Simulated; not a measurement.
Reactions of CH₇AlOSi₂ (`[SiH3][AlH][SiH]1CO1`).

Calculated with an electronic-structure code (gas phase, PBE0-D4/def2-TZVP geometries, no zero-point term in ΔE). CCSD(T)/CBS adds triple-zeta CCSD(T) − MP2 to the extrapolated MP2 energy (def2 sets, frozen cores). This one scheme is used for every species. Functionals use def2-TZVPP. def2 core potentials past Kr. For I, Se, Te outer-core shells are correlated without core-valence functions, which leaves a few kJ/mol of doubt a bond. Scalar relativity is left out up to krypton. One conformer a species, not always the lowest.

| reaction | CCSD(T)/CBS(def2) (eV) |
| --- | --- |
| `[SiH3][AlH][SiH]1CO1` + `FC[SiH3]` → `[SiH3][SiH]1CO1` + `F[CH2][AlH][SiH3]` | 0.10 |
| `[SiH3][AlH][SiH]1CO1` + HI → `I[SiH]1CO1` + `[AlH2][SiH3]` | -0.80 |
| `[SiH3][AlH][SiH]1CO1` + `COCS` → `CO[CH2][AlH][SiH3]` + `S[SiH]1CO1` | ? |
| `[SiH3][AlH][SiH]1CO1` + `CI` → `I[SiH]1CO1` + `[CH3][AlH][SiH3]` | -1.27 |
| `[SiH3][AlH][SiH]1CO1` + H₂Se → `[SeH][SiH]1CO1` + `[AlH2][SiH3]` | ? |
| `[SiH3][AlH][SiH]1CO1` + `CCC(Cl)Cl` → `CCC([SiH3])Cl` + `[Cl][AlH][SiH]1CO1` | ? |
| `[SiH3][AlH][SiH]1CO1` + `CC[Te]C` → `C[Te][AlH][SiH3]` + `CC[SiH]1CO1` | -1.54 |
| `[SiH3][AlH][SiH]1CO1` + `P[TeH]` → `[TeH][SiH]1CO1` + `[SiH3][AlH][PH2]` | -0.81 |
| `[SiH3][AlH][SiH]1CO1` + `N[SiH3]` → `[SiH3]N[SiH]1CO1` + `[AlH2][SiH3]` | -0.71 |
| `[SiH3][AlH][SiH]1CO1` + `[SiH3]C[SiH2]Cl` → `Cl[SiH2][SiH]1CO1` + `[SiH3][CH2][AlH][SiH3]` | 0.17 |

Problem. Fill in the missing values. (An estimate is asked.)

Solution. The program gave: `[SiH3][AlH][SiH]1CO1` + `COCS` → `CO[CH2][AlH][SiH3]` + `S[SiH]1CO1`: -0.70 eV; `[SiH3][AlH][SiH]1CO1` + H₂Se → `[SeH][SiH]1CO1` + `[AlH2][SiH3]`: -0.59 eV; `[SiH3][AlH][SiH]1CO1` + `CCC(Cl)Cl` → `CCC([SiH3])Cl` + `[Cl][AlH][SiH]1CO1`: -2.19 eV.

Largest T1 diagnostic: 0.016, for `[SiH3][AlH][SiH]1CO1`.

Wall times of runs on species here (2 to 14 atoms): PBE0-D4/def2-TZVPP single point (28 runs), 0.35 to 6 s each on 2 to 4 threads; PBE0-D4/def2-TZVP relaxation (28 runs), 2 s to 1.9 min each on 2 to 4 threads; CCSD(T)/def2-TZVPP single point (28 runs), 0.8 s to 18 min each on 2 to 4 threads, plus one NVIDIA H100 GPU for one of the runs; PBE0-D4/def2-TZVP vibrational analysis (21 runs), 3.6 s to 4 min each on 2 to 4 threads. They ran on various AMD EPYC and Arm Neoverse processors (where recorded). Some hosts and some GPUs were shared, and the program was a development build.
